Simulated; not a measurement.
Consider the formal exchange of groups at a B–C bond: `BC(C)=O` + `[OH][SnH2][F]` → `[BH2][SnH]([OH])[F]` + `CC=O`.

Isolated molecules relaxed with PBE0-D4/def2-TZVP; ΔE leaves out vibrations. CCSD(T)/CBS adds triple-zeta CCSD(T) − MP2 to the extrapolated MP2 energy (def2 sets, frozen cores). This one scheme is used for every species. DFT in def2-TZVPP. B3LYP here is the variant with VWN-RPA as its local correlation; programs differ in this. HSE06 is defined as in plane-wave codes. Elements past krypton have def2 core potentials. For Sn outer-core shells are correlated without core-valence functions, which leaves a few kJ/mol of doubt a bond. One conformer a species, not always the lowest. Close contacts that the SMILES don't draw, and that count in the energies: O···B 1.75 Å in `BC(C)=O`.

```json
{"level": "LDA (SPW92)", "ΔE (kcal/mol)": "11.6", "difference from CCSD(T)/CBS": "10.2"}
{"level": "PBE-D4", "ΔE (kcal/mol)": "6.1", "difference from CCSD(T)/CBS": "4.7"}
{"level": "BLYP-D4", "ΔE (kcal/mol)": "3.2", "difference from CCSD(T)/CBS": "1.8"}
{"level": "r2SCAN-D4", "ΔE (kcal/mol)": "5.4", "difference from CCSD(T)/CBS": "4.0"}
{"level": "PBE0-D4", "ΔE (kcal/mol)": "4.0", "difference from CCSD(T)/CBS": "2.6"}
{"level": "B3LYP-D4", "ΔE (kcal/mol)": "2.0", "difference from CCSD(T)/CBS": "0.6"}
{"level": "r2SCAN0-D4", "ΔE (kcal/mol)": "3.8", "difference from CCSD(T)/CBS": "2.4"}
{"level": "HSE06-D4", "ΔE (kcal/mol)": "4.1", "difference from CCSD(T)/CBS": "2.7"}
{"level": "CAM-B3LYP-D4", "ΔE (kcal/mol)": "3.1", "difference from CCSD(T)/CBS": "1.7"}
{"level": "ωB97X-V", "ΔE (kcal/mol)": "2.9", "difference from CCSD(T)/CBS": "1.5"}
{"level": "ωB97M-V", "ΔE (kcal/mol)": "4.1", "difference from CCSD(T)/CBS": "2.7"}
{"level": "B2PLYP", "ΔE (kcal/mol)": "2.3", "difference from CCSD(T)/CBS": "0.9"}
{"level": "PBE-QIDH", "ΔE (kcal/mol)": "3.2", "difference from CCSD(T)/CBS": "1.8"}
{"level": "PBE", "ΔE (kcal/mol)": "6.0", "difference from CCSD(T)/CBS": "4.6"}
{"level": "revPBE", "ΔE (kcal/mol)": "4.3", "difference from CCSD(T)/CBS": "2.9"}
{"level": "BLYP", "ΔE (kcal/mol)": "2.9", "difference from CCSD(T)/CBS": "1.5"}
{"level": "r2SCAN", "ΔE (kcal/mol)": "5.4", "difference from CCSD(T)/CBS": "4.0"}
{"level": "PBE0", "ΔE (kcal/mol)": "4.0", "difference from CCSD(T)/CBS": "2.6"}
{"level": "B3LYP", "ΔE (kcal/mol)": "1.9", "difference from CCSD(T)/CBS": "0.5"}
{"level": "r2SCANh", "ΔE (kcal/mol)": "4.7", "difference from CCSD(T)/CBS": "3.3"}
{"level": "r2SCAN0", "ΔE (kcal/mol)": "3.8", "difference from CCSD(T)/CBS": "2.4"}
{"level": "BHLYP", "ΔE (kcal/mol)": "-0.1", "difference from CCSD(T)/CBS": "-1.5"}
{"level": "CAM-B3LYP", "ΔE (kcal/mol)": "3.1", "difference from CCSD(T)/CBS": "1.7"}
{"level": "LC-ωPBE", "ΔE (kcal/mol)": "4.8", "difference from CCSD(T)/CBS": "3.4"}
{"level": "RPA@PBE/def2-TZVPP", "ΔE (kcal/mol)": "1.6", "difference from CCSD(T)/CBS": "0.2"}
{"level": "HF/def2-SVP", "ΔE (kcal/mol)": "-5.9", "difference from CCSD(T)/CBS": "-7.3"}
{"level": "MP2/def2-SVP", "ΔE (kcal/mol)": "4.4", "difference from CCSD(T)/CBS": "3.0"}
{"level": "CCSD/def2-SVP", "ΔE (kcal/mol)": "1.2", "difference from CCSD(T)/CBS": "-0.2"}
{"level": "CCSD(T)/def2-SVP", "ΔE (kcal/mol)": "2.8", "difference from CCSD(T)/CBS": "1.4"}
{"level": "HF/def2-TZVPP", "ΔE (kcal/mol)": "-5.4", "difference from CCSD(T)/CBS": "-6.8"}
{"level": "MP2/def2-TZVPP", "ΔE (kcal/mol)": "2.9", "difference from CCSD(T)/CBS": "1.5"}
{"level": "SCS-MP2/def2-TZVPP", "ΔE (kcal/mol)": "1.2", "difference from CCSD(T)/CBS": "-0.2"}
{"level": "CCSD/def2-TZVPP", "ΔE (kcal/mol)": "0.3", "difference from CCSD(T)/CBS": "-1.1"}
{"level": "CCSD(T)/def2-TZVPP", "ΔE (kcal/mol)": "2.0", "difference from CCSD(T)/CBS": "0.6"}
{"level": "HF/def2-QZVPP", "ΔE (kcal/mol)": "-5.3", "difference from CCSD(T)/CBS": "-6.7"}
{"level": "MP2/def2-QZVPP", "ΔE (kcal/mol)": "2.6", "difference from CCSD(T)/CBS": "1.2"}
{"level": "SCS-MP2/def2-QZVPP", "ΔE (kcal/mol)": "0.9", "difference from CCSD(T)/CBS": "-0.5"}
{"level": "HF/CBS(def2)", "ΔE (kcal/mol)": "-5.3", "difference from CCSD(T)/CBS": "-6.7"}
{"level": "MP2/CBS(def2)", "ΔE (kcal/mol)": "2.3", "difference from CCSD(T)/CBS": "0.9"}
{"level": "CCSD/CBS(def2)", "ΔE (kcal/mol)": "-0.3", "difference from CCSD(T)/CBS": "-1.7"}
{"level": "CCSD(T)/CBS", "ΔE (kcal/mol)": "1.4", "difference from CCSD(T)/CBS": "0"}
```

Largest T1 diagnostic among the species: 0.017.

From r2SCAN to r2SCAN0 (25 % exact exchange), in def2-TZVPP and without D4, ΔE moves by −1.6 kcal/mol. In def2-TZVPP, CCSD(T) changes the Hartree–Fock value by +7.3 kcal/mol (the triples alone add +1.7 kcal/mol) and MP2 changes it by +8.3 kcal/mol.

CCSD(T)/CBS has its own doubt, a few kJ/mol and more with outer-core shells, so smaller differences from it don't rank the levels.

Wall-clock times of runs on species here (6 to 9 atoms): BLYP-D4/def2-TZVPP single point (4 runs), 0.65 to 2.3 s each on 2 to 4 threads; LC-wPBE/def2-TZVPP single point (3 runs), 0.8 to 2.8 s each on 2 to 4 threads; B3LYP-D4/def2-TZVPP single point (4 runs), 1 to 4.9 s each on 2 to 4 threads; wB97X-V/def2-TZVPP single point (4 runs), 2 to 9 s each on 2 to 4 threads; MP2/def2-QZVPP single point (3 runs), 8 to 17 s each on 2 threads; PBE0-D4/def2-TZVP vibrational analysis (4 runs), 21 s to 1.9 min each on 2 to 4 threads. They ran on various AMD EPYC and Arm Neoverse processors (where recorded). Some hosts were shared, and the program was a development build.
